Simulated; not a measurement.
Start from `B[CH](C)[GeH3]` and change one element to get `C[CH]([AlH2])[GeH3]`.

PBE0-D4/def2-TZVP geometries, multiplicity 1.

Scalar relativity is left out up to krypton.

```csv
property,`B[CH](C)[GeH3]`
size of the dipole moment (B3LYP/def2-TZVPP) / D,1.19
HOMO–LUMO gap (PBE0/def2-TZVPP) / eV,7.13
HOMO energy (PBE0/def2-TZVPP) / eV,-8.05
LUMO energy (PBE/def2-TZVPP) / eV,-1.86
size of the dipole moment (ωB97M-V/def2-TZVPP) / D,1.18
HOMO–LUMO gap (PBE/def2-TZVPP) / eV,5.03
```

Give the same properties after the change, and the shifts. (Best estimate.)

The calculation gave: 
```csv
property,`C[CH]([AlH2])[GeH3]`,shift
size of the dipole moment (B3LYP/def2-TZVPP) / D,1.05,-0.14
HOMO–LUMO gap (PBE0/def2-TZVPP) / eV,6.01,-1.12
HOMO energy (PBE0/def2-TZVPP) / eV,-7.48,0.57
LUMO energy (PBE/def2-TZVPP) / eV,-2.23,-0.37
size of the dipole moment (ωB97M-V/def2-TZVPP) / D,1.03,-0.15
HOMO–LUMO gap (PBE/def2-TZVPP) / eV,4.08,-0.95
```

With PBE0 the HOMO rises by 0.57 eV and the LUMO falls by 0.55 eV, so the gap narrows by about 1.12 eV. PBE moves the HOMO by 0.58 eV and ωB97M-V by 0.58 eV. Dipoles are sizes alone; their direction can turn.

B3LYP here is the variant with VWN-RPA as its local correlation; programs differ in this.

Positive LUMOs are unbound, so they and the gaps depend on the basis.

Wall times of runs on species here (13 atoms): PBE0-D4/def2-TZVPP single point (2 runs), 3.6 to 3.8 s each; wB97M-V/def2-TZVPP single point (2 runs), 15 s each; PBE0-D4/def2-TZVP relaxation (2 runs), 43 to 45 s each. They ran on 4 threads of Arm Neoverse V1 or Arm Neoverse V2. The hosts were shared, so the times are rough. The program was a development build.
